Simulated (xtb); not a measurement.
xtb input:

```bash
xtb mol.xyz --gfn 1 --sp --chrg 0 --uhf 0
```
mol.xyz:
```
3

Sn     0.00000000     0.00000000     0.00000000
O     -0.00000000    -0.00000000    -1.81395677
O      0.00000000     0.00000000     1.81395677
```

Which total energy does the run end on?

-11.75161 Eh (GFN1-xTB).
